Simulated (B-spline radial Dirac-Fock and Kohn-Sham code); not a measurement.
# Electron momentum distribution of Bk⁷⁺: Compton profiles

System: Bk⁷⁺ in the configuration [Rn] 5f4.

Level of theory: the impulse approximation on Dirac-Fock orbitals of the configuration average with a finite nucleus; an atomic code on a B-spline grid. pz is in atomic units of momentum; subshell profiles are per electron, for a selection of subshells; open shells are spread over both j values by their weights.

```
 pz   J total   J 3s1/2   J 4d3/2   J 5p3/2   J 6p3/2
  0     8.399    0.0539    0.0540     0.153     0.332
0.2     8.356    0.0539    0.0540     0.153     0.331
0.3     8.300    0.0539    0.0540     0.153     0.330
0.4     8.219    0.0538    0.0540     0.153     0.327
0.5     8.111    0.0537    0.0540     0.153     0.322
0.6     7.975    0.0536    0.0540     0.153     0.312
0.8     7.625    0.0534    0.0540     0.152     0.282
  1     7.198    0.0532    0.0540     0.149     0.237
1.2     6.739    0.0528    0.0540     0.146     0.184
1.4     6.296    0.0524    0.0540     0.141     0.133
1.6     5.903    0.0520    0.0540     0.134    0.0903
1.8     5.569    0.0515    0.0540     0.126    0.0592
  2     5.288    0.0509    0.0539     0.116    0.0398
2.5     4.711    0.0493    0.0538    0.0883    0.0245
  3     4.164    0.0474    0.0535    0.0609    0.0239
  4     3.144    0.0430    0.0519    0.0244    0.0139
  5     2.479    0.0379    0.0484    0.0132   0.00481
  7     1.830    0.0272    0.0359    0.0114   0.00257
 10     1.170    0.0142    0.0152   0.00347  0.000946
 15    0.5840   0.00501   0.00280   0.00131  0.000275
 20    0.3369   0.00412   0.00221  0.000722  0.000160
 30    0.1377   0.00272   0.00119  9.97e-05  2.12e-05
 40   0.06707  0.000863  0.000378  8.70e-05  1.83e-05
 60   0.02229  0.000133  3.70e-05  3.22e-05  6.82e-06
100  0.005453  9.35e-05  1.02e-06  2.65e-06    < 1e-6
```

J(0) = 8.399. The 6p3/2 subshell gives the largest part, 16 %.

Mean momentum ⟨p⟩ by subshell (a.u.): 1s1/2 124, 2s1/2 43.9, 2p1/2 56.7, 2p3/2 44.0, 3s1/2 21.5, 3p1/2 25.6, 3p3/2 21.8, 3d3/2 26.2, 3d5/2 25.1, 4s1/2 11.6, 4p1/2 13.0, 4p3/2 11.5, 4d3/2 13.0, 4d5/2 12.5, 4f5/2 13.8, 4f7/2 13.6, 5s1/2 5.95, 5p1/2 6.42, 5p3/2 5.70, 5d3/2 5.88, 5d5/2 5.68, 5f5/2 5.06, 5f7/2 4.97, 6s1/2 2.82, 6p1/2 2.95, 6p3/2 2.60.

Values without a named source are computed, but for edge energies of neutral atoms, which are taken from tables.
